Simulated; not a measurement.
A nudged elastic band was laid between two geometries of CH$_{8}$BNO (12 atoms, charge 0, multiplicity 1).

The calculation used an electronic-structure code, RKS B3LYP-D4/6-31G*.

```yaml
movable_images: 9
climbing_image: yes
spring: 5.0 eV/Å²
optimiser: quadratic models (default)
start_path: through a guess of the saddle point
force_threshold: 0.03 eV/Å
iteration_limit: 46
end_points: relaxed
```

Image 0:

```xyz
12
Properties=species:S:1:pos:R:3
B 0.254 0.183 0.347
O -0.972 -0.211 0.987
H -1.662 -0.347 0.326
H 1.254 -0.261 0.880
H 0.271 0.157 -0.872
N 0.411 1.848 0.687
H 1.321 2.167 0.352
C -0.681 2.684 0.141
H -1.620 2.270 0.510
H -0.590 3.733 0.440
H -0.660 2.604 -0.948
H 0.426 1.920 1.705
```

Image 10:

```xyz
12
Properties=species:S:1:pos:R:3
B 1.058 0.556 -0.422
O -1.452 0.723 2.357
H -2.195 0.197 2.027
H 1.988 -0.027 0.052
H 0.531 0.207 -1.439
N 0.553 1.668 0.249
H 1.016 1.989 1.094
C -0.536 2.545 -0.176
H -0.966 2.148 -1.099
H -1.313 2.587 0.594
H -0.173 3.561 -0.372
H -0.757 0.593 1.690
```

Problem. What changes between the two ends?

Solution. Bonds broken: B1–O2, N6–H12. Bonds formed: O2–H12. CH8BNO becomes CH6BN + H2O.

Problem. Give the energies along the band, and the barrier.

Solution. It converged. The highest image is number 4 of 0 to 10, 26.3 kcal/mol above the first end and 13.3 kcal/mol above the last; the last end lies 13.0 kcal/mol above the first. A vibrational analysis at the climbing image gives one clearly imaginary mode, 1138i cm⁻¹: a first-order saddle point. The orbitals stay closed-shell, which can raise the energy where a bond breaks towards radicals; this wasn't checked here.

| image | path coordinate (Å) | energy (kcal/mol) | B1–O2 (Å) | N6–H12 (Å) | O2–H12 (Å) |
| --- | --- | --- | --- | --- | --- |
| 0 | 0.00 | 0.0 | 1.44 | 1.02 | 2.65 |
| 1 | 0.76 | 0.6 | 1.44 | 1.02 | 2.45 |
| 2 | 1.52 | 1.7 | 1.44 | 1.02 | 2.34 |
| 3 | 2.28 | 3.4 | 1.45 | 1.03 | 2.05 |
| 4 | 3.04 | 26.3 | 1.65 | 1.41 | 1.16 |
| 5 | 3.74 | 18.6 | 2.25 | 2.03 | 0.98 |
| 6 | 4.45 | 14.7 | 2.85 | 2.35 | 0.97 |
| 7 | 5.15 | 14.2 | 3.09 | 2.30 | 0.97 |
| 8 | 5.85 | 13.7 | 3.35 | 2.26 | 0.97 |
| 9 | 6.55 | 13.2 | 3.57 | 2.23 | 0.97 |
| 10 | 7.26 | 13.0 | 3.75 | 2.22 | 0.97 |

Problem. What is the geometry of the highest image?

Solution. 
```xyz
12
Properties=species:S:1:pos:R:3
B 0.384 0.371 0.196
O -0.544 -0.229 1.420
H -1.395 -0.541 1.070
H 1.500 -0.045 0.338
H -0.169 0.162 -0.854
N 0.166 1.824 0.732
H 0.989 2.221 1.178
C -0.513 2.822 -0.099
H -1.436 2.390 -0.496
H -0.774 3.710 0.489
H 0.101 3.139 -0.953
H -0.558 0.924 1.535
```

Problem. What are the harmonic wavenumbers there?

Solution. 1138i, 136, 195, 335, 544, 623, 679, 754, 805, 835, 966, 1020, 1112, 1151, 1176, 1184, 1235, 1420, 1487, 1523, 1544, 1588, 1902, 2548, 2628, 3035, 3093, 3128, 3529, 3754 cm⁻¹.

Time of the run: 10 min on 1 thread of Arm Neoverse V1, with other jobs on the host, peak memory 0.15 GiB.
